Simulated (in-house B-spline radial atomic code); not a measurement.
A run on neutral boron (an excited or competing configuration) that did not converge. Method: non-relativistic wB97X, spin-polarised, spherical fractional occupations, point nucleus; computed with a B-spline radial code for spherical atoms. In the input, 2p2,3 would mean two up and three down electrons.

Command:
```bash
python run_scf.py task.json out
```
Settings:
```
Z                5
configuration    1s2 2s0,1 2p0,1 3d1,0
hamiltonian      nr
method           wb97x
spin_polarised   True
```

First and last ten iterations of the last attempt (damped for 15 steps, keeping 80 % of the old Fock matrix, then DIIS):
```
 iter        energy (Eh)    residual
    1         -23.504278    1.01e-01
    2         -23.540642    7.70e-02
    3         -23.673260    6.01e-02
    4         -23.816738    4.07e-02
    5         -24.093027    1.75e-02
    6         -24.100466    1.43e-02
    7         -24.106843    1.20e-02
    8         -24.111490    1.02e-02
    9         -24.113959    8.61e-03
   10         -24.115440    7.23e-03
  111         -24.116951    2.30e-03
  112         -24.117257    1.94e-03
  113         -24.116199    4.77e-03
  114         -24.114906    6.31e-03
  115         -24.114959    6.64e-03
  116         -24.115284    5.87e-03
  117         -24.114705    6.27e-03
  118         -24.117416    3.84e-03
  119         -24.117454    1.46e-03
  120         -24.117392    2.68e-03
 not converged after 120 iterations
```

The smallest residual met was 9.0e-04; the threshold is about 1e-07. No energy from this run should be used. Cost of the run: 11 s on 1 thread of Arm Neoverse N1, with other jobs on the host.
